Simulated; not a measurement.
PBE against PBE0 for trisilylamine (SMILES [SiH3]N([SiH3])[SiH3]), multiplicity 1. Each level is taken at its own relaxed geometries (where no basis is named, def2-TZVP; DFT functionals carry a dispersion term only where D3 is named).

The structure compared is the lowest at PBE0 among those that both levels reach and that pass the checks made (modes over 15 cm⁻¹, clear bonding, no singlet with degenerate open orbitals and, where defined, T1 under 0.022 for singlets or 0.03 for open shells and <S²> within 0.1 of the pure value). Its geometry at PBE0:

```xyz
13

Si     0.3116     1.6433     0.4670
N     -0.0001     0.0000     0.0001
Si    -1.6093    -0.4898    -0.4310
Si     1.2975    -1.1535    -0.0354
H     -0.9818     2.3755     0.3983
H      0.8467     1.7242     1.8520
H      1.2897     2.2925    -0.4457
H     -2.1152     0.2730    -1.6029
H     -1.5537    -1.9359    -0.7764
H     -2.5594    -0.2919     0.6956
H      1.0481    -2.2834     0.8985
H      1.4904    -1.7142    -1.3991
H      2.5354    -0.4398     0.3790
```
Charge 0, spin multiplicity 1.

```
quantity                                 PBE   PBE0  PBE − PBE0
-------------------------------------  -----  -----  ----------
mean N–Si bond (Å)                     1.751  1.737      +0.014
mean Si–H bond (Å)                     1.497  1.487      +0.009
highest mode (cm⁻¹)                     2166   2229         -63
harmonic zero-point energy (kcal/mol)  49.81  51.47       -1.66
```

The ab initio and DFT runs are restricted. Only some starts were tried; other isomers or loose complexes may lie lower. Modes are matched by rank, not by symmetry. 

PBE0 is itself an approximate functional, so these are differences between two approximations. Differences are taken before rounding.
Bonds are judged by distance (1.2 times the sum of covalent radii, 1.32 for bridging hydrogen, 1.5 where pieces are held stiffly; atoms across a flat four-ring of two O, N, S or halogen bridges, and doubly bridged s-block atoms, are not joined).
